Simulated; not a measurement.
`CB([SiH3])[SiH3]` + H₂O → `CB(O)[SiH3]` + SiH₄ at 298.15 K and 1 bar (formal hydrolysis of a B–Si bond).

Gas-phase electronic energies from the program, PBE0-D4/def2-TZVP geometries. CBS: MP2 limit from def2 TZ/QZ plus the TZ coupled-cluster correction, frozen cores. This one scheme is used for every species. Each species was taken in one conformer, which may not be the lowest.

```csv
species,CCSD(T)/CBS energy (Eh),H − E (kJ/mol),S (J/(mol·K))
`CB([SiH3])[SiH3]`,-646.38116,257.7,378.0
H₂O,-76.37941,66.4,188.7
`CB(O)[SiH3]`,-431.35573,230.9,338.5
SiH₄,-291.46306,92.1,204.8
```

H − E and S are ideal-gas, rigid-rotor, harmonic terms from PBE0-D4/def2-TZVP, for one conformer and one mirror image of each species. 1 Eh = 2625.50 kJ/mol, R = 8.31446 J/(mol·K).

Q: By hand: ΔE, ΔH, ΔS and ΔG.

A: ΔE = (-431.35573) + (-291.46306) − (-646.38116) − (-76.37941) = -0.05822 Eh = -152.9 kJ/mol. Δ(H − E) = 230.9 + 92.1 − 257.7 − 66.4 = -1.1, so ΔH = -154.0 kJ/mol. ΔS = 338.5 + 204.8 − 378.0 − 188.7 = -23.4 J/(mol·K). ΔG = -154.0 − 298.15 × (-23.4)/1000 = -147.0 kJ/mol.

Q: By hand: the equilibrium constant, and the temperature at which ΔG would vanish if ΔH and ΔS stayed fixed.

A: log₁₀ K = −ΔG/(RT ln 10) = 25.8. ΔG = 0 at ΔH/ΔS = 6581 K, far beyond where these terms or the molecules hold.

ΔH outweighs TΔS. A doubt of 5 kJ/mol in ΔE shifts log₁₀ K by 0.9 here. Other conformers and mirror images would add mixing entropy, several J/(mol·K) or more a flexible species. Modes under 60 cm⁻¹, often nearly free rotors, make the harmonic entropy too high. These are equilibria of isolated gas molecules and say nothing of rates. Largest T1 diagnostic: 0.013 (customary marks: 0.02 for closed shells, 0.045 for open ones).

Wall times of runs on species here (3 to 13 atoms): PBE0-D4/def2-TZVP relaxation (4 runs), 0.8 to 63 s each on 2 threads, plus one NVIDIA H100 GPU for one of the runs; PBE0-D4/def2-TZVP vibrational analysis (4 runs), 0.8 s to 3.1 min each on 2 threads, plus one NVIDIA H100 GPU for one of the runs. They ran on AMD EPYC 7R13 or Intel Xeon Platinum 8259CL (where recorded). Some hosts and some GPUs were shared, so the times are rough. The program was a development build.
